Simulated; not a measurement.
Fr15+, configuration [Xe] 4f14 5d4.

All-electron calculation, scalar-relativistic Kohn-Sham, PBE, spin-unpolarised, spherical densities, point nucleus. Program: a radial shooting solver on a logarithmic mesh with Libxc functionals.

Energy parts (Ry):
total: -48373.3079
kinetic: 55763.2659
electron-nucleus: -120058.3295
Hartree: 16756.1407
exchange-correlation: -834.3850

Orbitals (lengths in bohr, moments of r in powers of bohr; <r^-3> diverges for s and p1/2):
| orbital | occ. | eigenvalue (Ry) | <r^-3> |
|---|---|---|---|
| 1s | 2 | -7475.642 | - |
| 2s | 2 | -1384.956 | - |
| 2p | 6 | -1173.447 | 37620 |
| 3s | 2 | -357.3635 | - |
| 3p | 6 | -297.7732 | 8936 |
| 3d | 10 | -241.8015 | 1040 |
| 4s | 2 | -102.0457 | - |
| 4p | 6 | -82.51088 | 2284 |
| 4d | 10 | -61.40890 | 239.7 |
| 4f | 14 | -38.50202 | 51.99 |
| 5s | 2 | -35.90535 | - |
| 5p | 6 | -29.76470 | 552.4 |
| 5d | 4 | -22.74415 | 51.50 |

The highest occupied level is 5d at -309.45 eV. The density falls to 0.001 e/bohr^3 at r = 2.01 bohr.

The calculation behind this needed 0.17 s on one thread (processor not recorded).
